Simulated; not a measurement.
PBE against B3LYP (VWN5) for [InBr2]+, multiplicity 1. Each level is taken at its own relaxed geometries (where no basis is named, def2-TZVP with def2 ECPs; correlated levels with the program's default frozen cores; DFT functionals carry a dispersion term only where D3 is named).

The structure compared is the lowest at B3LYP (VWN5) among those that both levels reach and that pass the checks made (modes over 15 cm⁻¹, clear bonding, no singlet with degenerate open orbitals and, where defined, T1 under 0.022 for singlets or 0.03 for open shells and <S²> within 0.1 of the pure value). Its geometry at PBE:

```xyz
3

In     0.0001     0.0000     0.0000
Br    -0.1529     1.8708    -1.4441
Br     0.1528    -1.8709     1.4440
```
Charge +1, spin multiplicity 1.

```tsv
quantity	PBE	B3LYP (VWN5)	MP2
mean Br–In bond (Å)	2.368	…	2.330
highest mode (cm⁻¹)	354	…	388
harmonic zero-point energy (kcal/mol)	1.00	…	1.11
```

Estimate the withheld B3LYP (VWN5) values from the levels shown.


- mean Br–In bond (Å), B3LYP (VWN5): 2.371
- highest mode (cm⁻¹), B3LYP (VWN5): 355
- harmonic zero-point energy (kcal/mol), B3LYP (VWN5): 1.01

PBE − B3LYP (VWN5): mean Br–In bond (Å) -0.002; highest mode (cm⁻¹) -2; harmonic zero-point energy (kcal/mol) -0.01.

The ab initio and DFT runs are restricted. MP2 started from a stationary point reached with B3LYP (VWN5)/def2-TZVP with def2 ECPs. Only some starts were tried; other isomers or loose complexes may lie lower. Modes are matched by rank, not by symmetry. 

B3LYP (VWN5) is itself an approximate functional, so these are differences between two approximations. Differences are taken before rounding.
Bonds are judged by distance (1.2 times the sum of covalent radii, 1.32 for bridging hydrogen, 1.5 where pieces are held stiffly; atoms across a flat four-ring of two O, N, S or halogen bridges, and doubly bridged s-block atoms, are not joined).
